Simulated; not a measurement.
The numbers below are computed, except where a source is named.
All-electron atom: Pu XXI in [Xe] 4f14 5d6 (the NIST ground configuration). Code: a radial shooting solver on a logarithmic mesh with Libxc functionals. Model: Dirac Kohn-Sham, PBE, spin-unpolarised, spherical densities, point nucleus; open shells fill j = l - 1/2 first.

Unscreened Slater integrals over Kohn-Sham orbitals (hartree). Large and small components are both included. Empty in this configuration: 6s1/2.

| integral | value |
|---|---|
| F0(5d5/2,5d5/2) | 1.1632 |
| F2(5d5/2,5d5/2) | 0.62059 |
| F4(5d5/2,5d5/2) | 0.42840 |
| F0(5d5/2,5d3/2) | 1.1770 |
| F2(5d5/2,5d3/2) | 0.62706 |
| G2(5d5/2,5d3/2) | 0.62490 |
| G4(5d5/2,5d3/2) | 0.43143 |
| F0(5d5/2,5p3/2) | 1.2123 |
| F2(5d5/2,5p3/2) | 0.64465 |
| G1(5d5/2,5p3/2) | 0.81375 |
| G3(5d5/2,5p3/2) | 0.51874 |
| F0(5d5/2,5p1/2) | 1.2594 |
| G3(5d5/2,5p1/2) | 0.48240 |
| F0(5d5/2,6s1/2) | 0.91200 |
| G2(5d5/2,6s1/2) | 0.16144 |
| F0(5d3/2,5d3/2) | 1.1916 |
| F2(5d3/2,5d3/2) | 0.63506 |
| F0(5d3/2,5p3/2) | 1.2287 |
| F2(5d3/2,5p3/2) | 0.65600 |
| G1(5d3/2,5p3/2) | 0.83229 |
| G3(5d3/2,5p3/2) | 0.53124 |
| F0(5d3/2,5p1/2) | 1.2789 |
| G1(5d3/2,5p1/2) | 0.79899 |
| F0(5d3/2,6s1/2) | 0.91752 |
| G2(5d3/2,6s1/2) | 0.14883 |
| F0(5p3/2,5p3/2) | 1.2709 |
| F2(5p3/2,5p3/2) | 0.68688 |
| F0(5p3/2,5p1/2) | 1.3283 |
| G2(5p3/2,5p1/2) | 0.67542 |
| F0(5p3/2,6s1/2) | 0.93157 |
| G1(5p3/2,6s1/2) | 0.10730 |
| F0(5p1/2,5p1/2) | 1.3995 |
| F0(5p1/2,6s1/2) | 0.95111 |
| G1(5p1/2,6s1/2) | 0.089943 |
| F0(6s1/2,6s1/2) | 0.79970 |

The run behind this needed 0.25 s of wall time on one thread (processor not recorded).
